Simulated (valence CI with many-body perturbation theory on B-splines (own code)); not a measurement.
## Hyperfine factors and g values of Cn78+

Computed by valence CI with perturbative core correlation (CI+MBPT): six valence electrons over a frozen Dirac-Fock core [Ar] 3d10, a basis of 9 s, 9 p, 8 d, 6 f, 3 g, 1 h functions for each j, with the one-electron correlation potential Σ1 (screened to all orders), the two-electron term Σ2, the three-electron term Σ3, Breit, model QED; selected single and double excitations, second order for the rest, scaled by the run's own slope (own B-spline code, finite nucleus).

The last digits are not significant, and no measured levels were compared; by estimate large intervals hold to a few tenths of a per cent, small ones and those within an open d or f shell to about a per cent. Among the levels kept, up to 700 cm⁻¹ of a level comes from second order outside the variational space, and about a tenth of that is noise between levels of different J, which matters for small intervals. The start configuration was taken from a lighter ion of the sequence.

A/g_I is the dipole constant over the nuclear g factor μ/I (μ in nuclear magnetons, uniformly magnetised nucleus), B/Q the quadrupole constant per barn. Both hold the static response of the core; the bare values leave it out. Large factors of s and p1/2 electrons are usually good to 5 to 10 %; those of open d and f shells near neutrality can be off by tens of per cent, and small factors of p3/2, d and f electrons come from cancelling terms and can be off by a factor of two or in sign, in half-filled shells by more. B is blank for J = 1/2, where it vanishes, and for nearly pure S terms. Energies count from the lowest level. Levels with J = 0 are left out.

Levels are named by their leading jj configuration (3d3/2^4 stands for four electrons in 3d with j = 3/2), which in mixed levels can hold well under half, so a name can repeat and another be missing.

```
                         Level  E (eV)      g  A/g_I (MHz)  A/g_I bare  B/Q (MHz/b)  B/Q bare
    (4s^2 4p1/2^2 4p3/2^2) J=2     0.0  1.322       293000      281000        25200     24700
(4s^2 4p1/2^2 4p3/2 4d3/2) J=2   298.8  1.045       226000      221000        -7030     -6850
(4s^2 4p1/2^2 4p3/2 4d3/2) J=1   306.2  1.073       222000      216000      -332000   -325000
(4s^2 4p1/2^2 4p3/2 4d3/2) J=3   306.4  1.064       225000      219000       818000    802000
(4s^2 4p1/2^2 4p3/2 4d5/2) J=4   469.6  1.240       143000      139000       803000    785000
(4s^2 4p1/2^2 4p3/2 4d5/2) J=2   478.8  1.212        77500       77000      -466000   -456000
(4s^2 4p1/2^2 4p3/2 4d5/2) J=3   496.1  1.216       125000      122000       -78500    -76800
(4s^2 4p1/2^2 4p3/2 4d5/2) J=1   503.5  1.069      -126000     -116000       101000     98500
    (4s^2 4p1/2^2 4d3/2^2) J=2   603.6  0.773       159000      160000          836       797
(4s^2 4p1/2^2 4d3/2 4d5/2) J=3   780.0  1.063        86700       87400         8190      7250
(4s^2 4p1/2^2 4d3/2 4d5/2) J=4   782.6  1.032       102000      102000       354000    346000
(4s^2 4p1/2^2 4d3/2 4d5/2) J=2   787.7  1.128        64100       64900       -99800    -98800
(4s^2 4p1/2^2 4d3/2 4d5/2) J=1   793.3  1.494       -22100      -21600        42600     41700
(4s^2 4p1/2^2 4p3/2 4f5/2) J=3   807.3  0.984       103000      102000      -142000   -141000
(4s^2 4p1/2^2 4p3/2 4f5/2) J=2   812.4  0.920        57800       60800      -448000   -439000
(4s^2 4p1/2^2 4p3/2 4f5/2) J=1   815.5  0.482      -169000     -152000        74900     72200
(4s^2 4p1/2^2 4p3/2 4f5/2) J=4   824.0  1.054       120000      119000       547000    532000
(4s^2 4p1/2^2 4p3/2 4f7/2) J=5   865.7  1.189        99900       97700       711000    689000
(4s^2 4p1/2^2 4p3/2 4f7/2) J=3   866.2  1.139        18300       20200      -559000   -551000
(4s^2 4p1/2^2 4p3/2 4f7/2) J=4   868.1  1.153        73800       72900      -193000   -194000
(4s^2 4p1/2^2 4p3/2 4f7/2) J=2   880.2  1.038      -116000     -108000       203000    194000
      (4s^2 4p1/2 4p3/2^3) J=1   939.2  1.488     -1910000    -1870000      -354000   -347000
      (4s^2 4p1/2 4p3/2^3) J=2   946.5  1.147      2490000     2430000      -735000   -719000
    (4s^2 4p1/2^2 4d5/2^2) J=4   970.9  1.178        56600       57200        87600     85300
    (4s^2 4p1/2^2 4d5/2^2) J=2   975.5  1.188        53800       54500       -57000    -55600
(4s^2 4p1/2^2 4d3/2 4f5/2) J=4  1098.7  0.821        79800       83100       156000    150000
(4s^2 4p1/2^2 4d3/2 4f5/2) J=2  1105.3  0.823        45400       49500       -89200    -89400
(4s^2 4p1/2^2 4d3/2 4f5/2) J=3  1118.3  0.816        67900       71300       -23000    -25000
(4s^2 4p1/2^2 4d3/2 4f5/2) J=1  1129.1  0.877       -64200      -56900        18500     17100
      (4s 4p1/2^2 4p3/2^3) J=2  1159.0  1.478      5210000     5080000      -691000   -676000
(4s^2 4p1/2^2 4d3/2 4f7/2) J=4  1165.3  1.059        46000       47600       -41300    -46300
(4s^2 4p1/2^2 4d3/2 4f7/2) J=3  1170.9  1.137        18300       20400      -104000   -107000
(4s^2 4p1/2^2 4d3/2 4f7/2) J=5  1174.2  1.029        59300       60900       145000    136000
(4s^2 4p1/2^2 4d3/2 4f7/2) J=2  1177.8  1.301       -51500      -49200        45700     40700
      (4s 4p1/2^2 4p3/2^3) J=1  1180.8  1.170     -4380000    -4280000      -312000   -305000
```

Timing: the run behind this took 9.9 min of wall time on one thread of Intel Xeon at 2.3 GHz. The host was shared, so the time is rough.
